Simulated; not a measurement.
Born–Oppenheimer molecular dynamics of CH₄FNO₂Si (10 atoms, charge 0, multiplicity 1). It starts from a relaxed structure.

Computed with an electronic-structure code, UKS B3LYP/STO-3G.

```
ensemble        : NVT, Langevin thermostat
time step       : 0.25 fs
steps asked     : 217
set temperature : 1500 K
friction        : 0.02 /fs
masses          : H 2.014 u
seed            : 916038
```

Frames 1.25 fs apart, positions in Å, forces in eV/Å.

Velocities at 27.5 fs (Å/ps):

```
N -3.15 -7.46 -10.01
C -9.36 -0.64 -3.28
F -8.80 2.18 4.01
O 10.43 3.62 -3.25
Si 4.75 12.89 2.80
O 2.83 -10.90 -8.56
H -51.82 26.75 -7.60
H 32.93 17.73 -15.65
H 36.22 -0.31 -1.62
H 8.03 -12.75 -5.48
```

```xyz
10
Properties=species:S:1:pos:R:3:forces:R:3 time_fs=27.5 energy_less_start_eV=1.697 T=1189
N 0.007 -1.733 -0.345 -5.01 0.96 -4.02
C -0.556 -0.375 -0.207 -0.60 0.65 2.17
F -1.973 -0.415 -0.246 1.32 -0.36 0.28
O -0.171 0.710 -1.198 0.32 -3.05 -0.44
Si 0.597 1.561 0.034 -2.63 0.60 3.99
O 0.038 0.166 1.238 0.23 2.40 -5.21
H 0.860 -1.849 0.057 5.35 -0.36 2.70
H -0.638 -2.452 -0.008 -0.78 -0.62 0.28
H -0.427 2.651 0.095 1.21 -0.02 0.54
H 1.918 2.121 0.108 0.59 -0.21 -0.28
10
Properties=species:S:1:pos:R:3:forces:R:3 time_fs=28.8 energy_less_start_eV=1.973 T=933
N 0.001 -1.743 -0.358 -5.73 3.51 -6.19
C -0.566 -0.377 -0.207 -0.35 0.78 1.82
F -1.982 -0.413 -0.243 1.40 -0.29 0.25
O -0.159 0.713 -1.203 0.17 -3.02 -0.10
Si 0.601 1.579 0.037 -2.20 -0.74 3.64
O 0.042 0.156 1.227 0.18 2.50 -5.13
H 0.815 -1.814 0.056 8.06 -0.51 4.10
H -0.606 -2.429 -0.026 -2.73 -2.79 1.26
H -0.375 2.651 0.100 0.52 0.68 0.58
H 1.931 2.103 0.102 0.69 -0.13 -0.24
10
Properties=species:S:1:pos:R:3:forces:R:3 time_fs=30.0 energy_less_start_eV=1.692 T=1034
N -0.008 -1.746 -0.377 -1.47 4.37 -5.32
C -0.577 -0.377 -0.205 -0.05 0.96 1.47
F -1.991 -0.410 -0.243 1.34 -0.21 0.27
O -0.148 0.713 -1.209 0.05 -2.82 0.28
Si 0.603 1.595 0.040 -1.44 -2.03 3.22
O 0.047 0.150 1.215 0.08 2.56 -4.94
H 0.828 -1.786 0.085 4.89 -0.20 2.67
H -0.590 -2.421 -0.034 -3.71 -3.92 1.95
H -0.318 2.658 0.115 -0.26 1.45 0.61
H 1.949 2.086 0.092 0.58 -0.14 -0.21
10
Properties=species:S:1:pos:R:3:forces:R:3 time_fs=31.2 energy_less_start_eV=1.218 T=1445
N -0.019 -1.740 -0.397 2.53 2.84 -2.50
C -0.591 -0.376 -0.204 0.34 1.26 1.30
F -1.999 -0.410 -0.244 1.13 -0.13 0.28
O -0.139 0.712 -1.212 -0.09 -2.53 0.56
Si 0.604 1.607 0.047 -0.65 -2.83 2.73
O 0.051 0.149 1.196 -0.03 2.56 -4.55
H 0.878 -1.770 0.140 0.13 0.03 0.11
H -0.596 -2.435 -0.027 -2.83 -2.86 1.63
H -0.270 2.677 0.143 -0.75 1.91 0.61
H 1.975 2.068 0.076 0.21 -0.24 -0.17
10
Properties=species:S:1:pos:R:3:forces:R:3 time_fs=32.5 energy_less_start_eV=1.074 T=1494
N -0.026 -1.728 -0.418 3.83 0.09 0.15
C -0.605 -0.372 -0.204 0.79 1.54 1.26
F -2.005 -0.411 -0.246 0.84 -0.05 0.29
O -0.133 0.710 -1.214 -0.20 -2.15 0.72
Si 0.603 1.615 0.055 -0.26 -3.07 2.27
O 0.054 0.152 1.172 -0.15 2.48 -4.04
H 0.940 -1.756 0.198 -2.84 0.19 -1.67
H -0.614 -2.470 -0.011 -1.04 -0.59 0.61
H -0.225 2.713 0.183 -0.88 1.89 0.56
H 1.994 2.057 0.069 -0.08 -0.35 -0.14
10
Properties=species:S:1:pos:R:3:forces:R:3 time_fs=33.8 energy_less_start_eV=1.153 T=1467
N -0.028 -1.716 -0.437 3.60 -1.81 1.69
C -0.621 -0.362 -0.201 1.33 1.46 1.01
F -2.012 -0.413 -0.250 0.50 0.04 0.34
O -0.129 0.704 -1.217 -0.24 -1.63 0.92
Si 0.604 1.623 0.064 -0.35 -2.83 1.73
O 0.056 0.159 1.145 -0.27 2.37 -3.37
H 0.982 -1.736 0.242 -3.99 0.20 -2.42
H -0.638 -2.506 0.001 0.35 1.22 -0.24
H -0.185 2.763 0.229 -0.71 1.42 0.45
H 2.007 2.048 0.058 -0.22 -0.43 -0.10
10
Properties=species:S:1:pos:R:3:forces:R:3 time_fs=35.0 energy_less_start_eV=1.221 T=1533
N -0.026 -1.704 -0.454 2.69 -3.20 2.57
C -0.637 -0.353 -0.195 1.87 1.35 0.57
F -2.018 -0.415 -0.255 0.15 0.12 0.41
O -0.124 0.698 -1.220 -0.30 -1.11 1.10
Si 0.604 1.629 0.075 -0.54 -2.36 1.17
O 0.056 0.167 1.115 -0.37 2.19 -2.54
H 0.986 -1.710 0.261 -4.14 0.11 -2.60
H -0.664 -2.547 0.009 1.41 2.61 -0.93
H -0.145 2.815 0.286 -0.45 0.78 0.30
H 2.018 2.031 0.052 -0.33 -0.49 -0.06
10
Properties=species:S:1:pos:R:3:forces:R:3 time_fs=36.2 energy_less_start_eV=1.166 T=1535
N -0.018 -1.697 -0.466 1.70 -3.50 2.84
C -0.649 -0.345 -0.187 2.32 1.09 -0.17
F -2.023 -0.418 -0.260 -0.09 0.18 0.49
O -0.117 0.692 -1.225 -0.38 -0.67 1.26
Si 0.603 1.634 0.086 -0.89 -1.54 0.70
O 0.057 0.175 1.080 -0.43 1.95 -1.55
H 0.964 -1.674 0.258 -3.79 -0.13 -2.42
H -0.679 -2.573 0.006 1.98 3.23 -1.21
H -0.113 2.872 0.356 -0.07 -0.11 0.07
H 2.025 2.011 0.045 -0.36 -0.51 -0.01
10
Properties=species:S:1:pos:R:3:forces:R:3 time_fs=37.5 energy_less_start_eV=1.016 T=1713
N -0.006 -1.696 -0.471 0.30 -3.13 2.47
C -0.660 -0.338 -0.181 2.81 0.67 -1.01
F -2.028 -0.423 -0.263 -0.24 0.25 0.55
O -0.108 0.686 -1.232 -0.48 -0.28 1.42
Si 0.602 1.639 0.096 -1.23 -0.59 0.28
O 0.062 0.182 1.044 -0.50 1.70 -0.50
H 0.921 -1.647 0.235 -2.86 -0.34 -1.77
H -0.686 -2.575 -0.005 2.25 3.31 -1.24
H -0.082 2.940 0.423 0.29 -1.08 -0.22
H 2.029 1.989 0.047 -0.33 -0.51 0.02
10
Properties=species:S:1:pos:R:3:forces:R:3 time_fs=38.8 energy_less_start_eV=0.901 T=1702
N 0.009 -1.700 -0.475 -1.91 -2.35 1.24
C -0.668 -0.329 -0.177 3.19 0.10 -1.92
F -2.033 -0.427 -0.263 -0.29 0.30 0.61
O -0.101 0.677 -1.241 -0.57 0.14 1.57
Si 0.599 1.645 0.107 -1.36 0.18 -0.21
O 0.065 0.190 1.010 -0.55 1.42 0.55
H 0.858 -1.631 0.207 -0.95 -0.46 -0.38
H -0.684 -2.559 -0.033 2.29 3.01 -1.08
H -0.042 3.005 0.481 0.44 -1.82 -0.45
H 2.029 1.967 0.040 -0.27 -0.52 0.06
10
Properties=species:S:1:pos:R:3:forces:R:3 time_fs=40.0 energy_less_start_eV=0.981 T=1542
N 0.022 -1.707 -0.476 -4.84 -1.39 -1.13
C -0.673 -0.325 -0.178 3.37 -0.28 -2.79
F -2.038 -0.430 -0.265 -0.25 0.32 0.66
O -0.096 0.671 -1.246 -0.67 0.47 1.55
Si 0.594 1.653 0.116 -1.29 0.50 -0.75
O 0.065 0.196 0.975 -0.55 1.10 1.64
H 0.786 -1.618 0.180 2.00 -0.42 2.01
H -0.678 -2.528 -0.072 2.05 2.30 -0.74
H 0.005 3.047 0.525 0.38 -2.12 -0.55
H 2.027 1.935 0.034 -0.20 -0.47 0.10
10
Properties=species:S:1:pos:R:3:forces:R:3 time_fs=41.2 energy_less_start_eV=1.214 T=1217
N 0.031 -1.717 -0.476 -6.83 -0.08 -3.82
C -0.674 -0.322 -0.181 3.16 -0.53 -3.52
F -2.045 -0.435 -0.268 0.02 0.35 0.69
O -0.093 0.669 -1.250 -0.76 0.69 1.45
Si 0.585 1.659 0.126 -1.15 0.60 -1.25
O 0.063 0.206 0.943 -0.58 0.67 2.63
H 0.732 -1.610 0.165 4.74 -0.20 4.45
H -0.661 -2.483 -0.110 1.18 0.99 -0.18
H 0.050 3.063 0.566 0.22 -2.10 -0.58
H 2.017 1.897 0.038 0.01 -0.39 0.12
```

Of the whole run (54 fs, mean temperature of the second half 1271 K): The mean temperature of the second half is 15 % below the set value. A run of 0.054 ps of so small a system gives no equilibrium averages. Limits of this set-up: minimal basis.

The run took 17 min on 1 CPU thread of a shared host.
